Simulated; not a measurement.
Harmonic frequencies (cm⁻¹) at PBE0-D4/def2-TZVP from the program: 118, 170, 207, 232, 275, 309, 327, 359, 524, 744, 791, 824, 875, 937, 994, 3527, 3906, 3929.

Each molecule was computed in one conformer, which needn't be the lowest.

Question: Which molecule is it?
A. `[SiH3][N][SiH3]`•
B. `[SiH3][O][Ga][Cl]`•
C. `[NH][Si](O)(O)Cl`•
D. `[CH2]SC`•

Answer: C.

Wall-clock times of runs on species here: PBE0-D4/def2-TZVP vibrational analysis (4 runs), 74 s to 2.1 min each. They ran on 2 to 4 threads of Arm Neoverse V1 or Intel Xeon Platinum 8375C (where recorded). Some shared hosts; development build.
